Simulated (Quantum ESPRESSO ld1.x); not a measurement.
Question: Np+, configuration [Rn] 5f4 6d1 7s1. Calculated with ld1.x of Quantum ESPRESSO 7.5: scalar-relativistic Kohn-Sham, exchange-only LDA, spin-polarised, spherical densities, point nucleus; open shells are filled with parallel spins first. Some entries of the table are withheld. Estimate them.

| orbital | occ. | eigenvalue (eV) | <r^2> (bohr^2) | <r> (bohr) |
|---|---|---|---|---|
| 1s up | 1 | -119145 | 0.0002535 | 0.01342 |
| 1s down | 1 | -119145 | 0.0002535 | 0.01342 |
| 2s up | 1 | -22374.3 | 0.003784 | 0.05637 |
| 2s down | 1 | -22374.3 | 0.003784 | 0.05637 |
| 2p up | 3 | -18511.1 | 0.003407 | 0.05270 |
| 2p down | 3 | -18511.1 | 0.003407 | 0.05270 |
| 3s up | 1 | -5673.00 | 0.02425 | 0.1455 |
| 3s down | 1 | -5672.62 | 0.02425 | 0.1455 |
| 3p up | 3 | -4604.31 | 0.02613 | 0.1500 |
| 3p down | 3 | -4603.92 | 0.02613 | 0.1500 |
| 3d up | 5 | -3694.95 | 0.02177 | 0.1365 |
| 3d down | 5 | -3694.63 | 0.02177 | 0.1365 |
| 4s up | 1 | -1458.33 | 0.1118 | 0.3147 |
| 4s down | 1 | -1458.03 | 0.1118 | 0.3147 |
| 4p up | 3 | -1109.57 | 0.1310 | 0.3397 |
| 4p down | 3 | -1109.29 | 0.1310 | 0.3397 |
| 4d up | 5 | -764.980 | 0.1427 | 0.3523 |
| 4d down | 5 | -764.673 | 0.1427 | 0.3522 |
| 4f up | 7 | -401.441 | 0.1413 | 0.3475 |
| 4f down | 7 | -401.016 | 0.1411 | 0.3474 |
| 5s up | 1 | -331.139 | 0.4762 | 0.6528 |
| 5s down | 1 | -329.696 | 0.4746 | 0.6516 |
| 5p up | 3 | -222.576 | 0.6083 | 0.7363 |
| 5p down | 3 | -220.716 | 0.6056 | 0.7346 |
| 5d up | 5 | -110.199 | 0.8463 | 0.8633 |
| 5d down | 5 | -107.889 | 0.8414 | 0.8607 |
| 6s up | 1 | -56.0819 | 2.298 | 1.434 |
| 6s down | 1 | -53.3385 | 2.306 | 1.437 |
| 6p up | 3 | -29.9885 | (1) | 1.780 |
| 6p down | 3 | -27.4301 | (2) | 1.781 |
| 5f up | 4 | -10.2404 | 2.459 | 1.405 |
| 7s up | 1 | (3) | 15.08 | 3.674 |
| 6d up | 1 | -7.8897 | (4) | 2.940 |
| 5f down | 0 | -7.5379 | 2.472 | 1.407 |
| 7s down | 0 | (5) | 16.30 | 3.796 |
| 6d down | 0 | -5.3518 | (6) | 2.982 |

Answer: 
(1) 6p up <r^2> (bohr^2): 3.567
(2) 6p down <r^2> (bohr^2): 3.571
(3) 7s up eigenvalue (eV): -9.6056
(4) 6d up <r^2> (bohr^2): 10.06
(5) 7s down eigenvalue (eV): -6.9725
(6) 6d down <r^2> (bohr^2): 10.52

Time and hardware: the run behind this took 2.4 s on one thread (processor not recorded).
